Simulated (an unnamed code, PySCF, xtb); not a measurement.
Gas-phase reaction 2 R1 → P1, each structure at its B3LYP-D3(BJ)/def2-TZVP stationary point, reached from a drawn start (curvature not checked).
R1, Cl2Zn (SMILES [Cl][Zn][Cl]) (charge 0, multiplicity 1):
```xyz
3

Zn     0.00000     0.00001    -0.00019
Cl     2.09841    -0.00366     0.00821
Cl    -2.09841     0.00365    -0.00802
```
P1: Cl4Zn2 (SMILES [Cl][Zn]1<-[Cl][Zn]([Cl])<-[Cl]1), charge 0, multiplicity 1.

```
level                                                  reaction energy (kJ/mol)
-----------------------------------------------------  ------------------------
GFN1-xTB                                                                  -94.9
GFN2-xTB                                                                 -233.3
HF/def2-SVP                                                              -121.5
HF/def2-TZVPP                                                             -83.3
HF/def2-QZVPP                                                             -82.6
SVWN5/def2-TZVPP                                                         -117.8
PBE-D4/def2-TZVPP                                                         -93.0
BLYP/def2-TZVPP                                                           -57.1
BLYP-D3(BJ)/def2-TZVPP                                                    -86.2
revPBE/def2-TZVPP                                                         -61.4
revPBE-D4/def2-TZVPP                                                      -88.5
r2SCAN/def2-TZVPP                                                        -102.1
r2SCAN-D3(BJ)/def2-TZVPP                                                 -106.1
r2SCAN-D4/def2-TZVPP                                                     -105.4
B97M-V/def2-TZVPP                                                         -93.4
B3LYP/def2-TZVPP                                                          -71.7
B3LYP-D3(BJ)/def2-TZVPP                                                   -96.2
B3LYP-D4/def2-TZVPP                                                       -92.3
PBE0/def2-TZVPP                                                           -90.3
PBE0-D4/def2-TZVPP                                                       -101.6
BHLYP/def2-TZVPP                                                          -87.0
BHLYP-D3(BJ)/def2-TZVPP                                                  -108.8
BHLYP-D4/def2-TZVPP                                                      -106.1
M06-2X/def2-TZVPP                                                        -121.7
CAM-B3LYP/def2-TZVPP                                                      -82.9
CAM-B3LYP-D3(BJ)/def2-TZVPP                                               -96.4
wB97X-V/def2-TZVPP                                                        -99.9
B2PLYP/def2-TZVPP                                                         -83.1
MP2/def2-SVP                                                             -134.9
MP2/def2-TZVPP                                                            -95.4
MP2/def2-QZVPP                                                            -98.0
MP2/CBS(def2-TZVPP, def2-QZVPP)                                          -100.5
SCS-MP2/def2-SVP                                                         -131.5
SCS-MP2/def2-TZVPP                                                        -90.9
SCS-MP2/def2-QZVPP                                                        -92.9
CCSD/def2-SVP                                                            -133.6
CCSD/def2-TZVPP                                                           -94.1
CCSD(T)/def2-SVP                                                         -135.5
CCSD(T)/def2-TZVPP                                                        -97.8
MP2/CBS(def2-TZVPP, def2-QZVPP) + ΔCCSD(T)/def2-TZVPP                    -102.9
```

P less R. No zero-point or thermal terms; no spin–orbit coupling. One arrangement of each flexible species, with no search for the lowest.

Frozen-core correlation throughout. CBS(a, b) extrapolates the correlation energy as X⁻³ and adds the Hartree–Fock energy of set b.

Programs: unnamed code (Gaussian basis) for Hartree–Fock, density functionals and correlated methods; PySCF for M06-2X and the D3/D4 terms; xtb for the GFN methods. No computed number here is a measurement.

The unnamed code is a quantum-chemistry and plane-wave program.
